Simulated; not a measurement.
The numbers below are computed, except where a source is named.
Exchange energies: the exact (Fock) value of the Kohn-Sham orbitals and density-functional approximations, as 100 (|E| - |E exact|)/|E exact|, negative where the magnitude is too small. Species: Br2+ [Ar] 3d10 4s2 4p3; C3+ [He] 2s1; Si3+ [Ne] 3s1; K4+ [Ne] 3s2 3p3; Bk4+ [Rn] 5f7. Code: a radial shooting solver on a logarithmic mesh with Libxc functionals. Model: non-relativistic Kohn-Sham, r2SCAN, spin-polarised, spherical densities, point nucleus; meta-GGA in the generalised Kohn-Sham scheme. Every spin shell is full or empty, so the densities are truly spherical. Functionals are evaluated on that one density, not self-consistently.

functional           Br2+       C3+      Si3+       K4+      Bk4+
exact (hartree)  -89.0369  -3.94907  -19.4991  -31.1579  -469.316
LDA                 -5.59    -13.35     -8.46     -7.75     -3.52
PBEsol              -2.52     -5.63     -3.69     -3.43     -1.69
PW91                +0.05     -1.02     -0.19     -0.17     +0.01
SOGGA               -2.54     -5.81     -3.74     -3.48     -1.69
EV93                +0.07     +4.34     +1.51     +1.04     -0.58
revTPSS             -0.77     +0.22     -0.38     -0.55     -0.91
SCAN                +0.27     -0.11     +0.29     +0.26     -0.01
Tao-Mo              -0.63     +0.47     -0.06     -0.23     -0.85
TASK                -2.43     -1.49     -2.77     -2.97     -1.70

Timing: 5 timed runs behind this took 0.1 to 0.35 s of wall time each (median 0.13 s), on one thread (processor not recorded).
